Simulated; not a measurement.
All-electron atom: Cu3+ in [Ar] 3d7.5 4d0.5 (fractional occupations, a model configuration).

Method: scalar-relativistic Kohn-Sham, PBEsol, spin-unpolarised, spherical densities, point nucleus; computed with a radial shooting solver on a logarithmic mesh with Libxc functionals.

Energy parts (eV):
| part | energy |
|---|---|
| total | -44907.362 |
| kinetic | 45575.057 |
| electron-nucleus | -106828.500 |
| Hartree | 18101.565 |
| exchange-correlation | -1755.483 |

Orbitals (lengths in bohr, moments of r in powers of bohr; r(max) is where P^2 peaks):
orbital,occ.,eigenvalue (eV),r(max),<r^2>,<r^4>
1s,2,-8896.692,0.03413,0.003661,0.00003446
2s,2,-1116.099,0.1968,0.06537,0.007428
2p,6,-970.9789,0.1583,0.05234,0.005537
3s,2,-166.9485,0.6111,0.5700,0.5224
3p,6,-124.1007,0.6154,0.6300,0.6843
3d,7.5,-54.9760,0.5820,0.8711,1.725
4s,0,-36.9917,1.780,4.624,32.38
4p,0,-28.2113,2.042,6.237,59.71
4d,0.5,-16.8217,2.954,12.31,231.4

The highest occupied level is 4d at -16.822 eV. The configuration is held as typed, so some empty levels lie below it. Summed over all electrons, <r^2> = 18.06 bohr^2, which gives a Langevin (diamagnetic) susceptibility term of -14.3 x 10^-6 cm^3/mol.

The run behind this took 0.07 s of wall time on one thread (processor not recorded).
